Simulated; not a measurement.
# Molecular dynamics of H7N3Si

Input file:

```yaml
crystal:
  periodic: [false, false, false]
  atoms:
    - { symbol: Si, position_ang: [-0.267073, 0.057818, 0.373937] }
    - { symbol: H, position_ang: [0.907052, 0.035107, 1.541556] }
    - { symbol: "N", position_ang: [1.667477, -0.040621, 0.354031] }
    - { symbol: H, position_ang: [2.157086, -0.914591, 0.15515] }
    - { symbol: H, position_ang: [2.223228, 0.771969, 0.080165] }
    - { symbol: "N", position_ang: [-0.588939, 1.418855, -0.686414] }
    - { symbol: H, position_ang: [-1.40238, 1.305343, -1.284343] }
    - { symbol: H, position_ang: [-0.616927, 2.340215, -0.263052] }
    - { symbol: "N", position_ang: [-0.884148, -1.311764, -0.503467] }
    - { symbol: H, position_ang: [-1.078387, -2.172752, -0.009849] }
    - { symbol: H, position_ang: [-0.582288, -1.489579, -1.457413] }
basis:
  gaussian: { orbitals: "6-31G*" }
hamiltonian:
  xc: b3lyp
  dispersion: d4
md:
  timestep: 0.5
  n_steps: 200
  ensemble: nve
  temperature: 300.0
  initial_velocities: maxwell_boltzmann
  seed: 2071
```

Command:

```bash
$ dft run input.yaml --threads 1 --pin off --max-ram 2048MiB --backend cpu --events-out ev --progress --plain --runs-dir out
```

It starts at the highest image of a converged band. Of that band: Neighbouring images differ by up to 2.1 eV, so the band resolves the path poorly. A vibrational analysis at the climbing image gives 3 clearly imaginary modes (1539i, 132i, 93i cm⁻¹): a point of higher order, so a lower path passes nearby.

Output, in part (step lines, the closing report, with atoms numbered from 0):

```
md step     0: t =     0.00 fs  T =   300.0 K  F+E_penalty+E_count = -12460.85931954 eV  E_kin = 0.349002 eV  conserved = -12460.51031754 eV  (26 SCF iters)
[... lines left out ...]
Total energy: -12461.95128545 eV, -457.9682627264 hartree
Atom 0 at    -1.129284     0.085125     0.446063 Å, force     0.852929     0.638621    -0.099157 eV/Å
Atom 1 at     3.364998    -0.451965    -0.059956 Å, force     3.634523    -1.894401    -0.466515 eV/Å
Atom 2 at     2.581746     0.037691     0.135090 Å, force    -3.625131     1.262993     0.399863 eV/Å
Atom 3 at     2.209915     0.306016    -0.755968 Å, force    -0.621640    -0.162576    -0.664928 eV/Å
Atom 4 at     2.786318     0.925303     0.531801 Å, force     0.706899     0.751043     0.831282 eV/Å
Atom 5 at    -0.312585     1.282793    -0.552253 Å, force     0.248668     0.295526    -0.098881 eV/Å
Atom 6 at     0.104941     1.185216    -1.486877 Å, force    -0.231090    -0.228577     0.488825 eV/Å
Atom 7 at     0.097504     2.096122    -0.092058 Å, force    -0.424942    -0.052415    -0.134598 eV/Å
Atom 8 at    -0.716358    -1.358494    -0.408007 Å, force    -0.569388     0.243950    -0.474612 eV/Å
Atom 9 at    -1.360788    -2.084237    -0.134728 Å, force     0.031875    -0.698522    -0.289141 eV/Å
Atom 10 at    -0.448792    -1.409728    -1.397997 Å, force    -0.002703    -0.155643     0.507862 eV/Å
Dipole moment:     0.418942     0.112639    -0.616422 e Å
```

The steps, from the saved trajectory:

```csv
time (fs),T (K),potential energy less start (eV),conserved less start (meV/atom)
0,300,0.000,0.00
3,238,0.074,0.10
6,178,0.143,0.12
9,204,0.112,0.03
12,200,0.118,0.14
15,285,0.019,0.13
18,636,-0.391,0.02
21,729,-0.493,0.50
24,942,-0.749,-0.19
27,696,-0.458,0.20
30,1108,-0.948,-0.71
33,1177,-1.030,-0.85
36,760,-0.532,0.29
39,1251,-1.111,-0.48
42,1152,-0.993,-0.10
45,992,-0.803,0.18
48,1192,-1.039,-0.11
51,1168,-1.003,0.58
54,1370,-1.246,-0.10
57,1151,-0.989,0.10
60,1280,-1.143,-0.25
63,1178,-1.026,-0.33
66,812,-0.595,0.14
69,1070,-0.901,-0.46
72,868,-0.663,-0.22
75,641,-0.396,0.10
78,862,-0.656,-0.17
81,980,-0.791,0.01
84,942,-0.748,-0.07
87,939,-0.742,0.08
90,1127,-0.962,-0.03
93,1118,-0.954,-0.25
96,899,-0.694,0.20
99,1316,-1.187,-0.44
```

The run went to its last step. The conserved energy stayed within 0.85 meV per atom of its start (net change -0.11 meV per atom), so the integration is sound. The kinetic energy rose, since the run started high on the potential surface and went downhill. It ends in pieces (H3N + H4N2Si), so much of that is their flight and rotation, not heat. A run of 0.1 ps of so small a system gives no equilibrium averages. The orbitals stay closed-shell, which can raise the energy where a bond breaks towards radicals; this wasn't checked here.

Between its relaxed ends the band would form H2–N3 and break Si1–H2, Si1–N3. These pairs go: H2–N3 1.41 → 0.94 Å, Si1–H2 1.66 → 4.55 Å, Si1–N3 1.94 → 3.72 Å. In the last frame they stand as after the step (other bonds may differ from the relaxed reactants and products). It ends as H3N + H4N2Si. Pairs count as bonded within 1.25 times the sum of covalent radii (0.12 Å more for H–H).

Last frame:

```xyz
11
Properties=species:S:1:pos:R:3
Si -1.129 0.085 0.446
H 3.365 -0.452 -0.060
N 2.582 0.038 0.135
H 2.210 0.306 -0.756
H 2.786 0.925 0.532
N -0.313 1.283 -0.552
H 0.105 1.185 -1.487
H 0.098 2.096 -0.092
N -0.716 -1.359 -0.408
H -1.361 -2.084 -0.135
H -0.449 -1.410 -1.398
```

The run took 5.2 min on 1 thread of AMD EPYC 9R45 (Zen 5), on a shared host, peak memory 0.17 GiB.
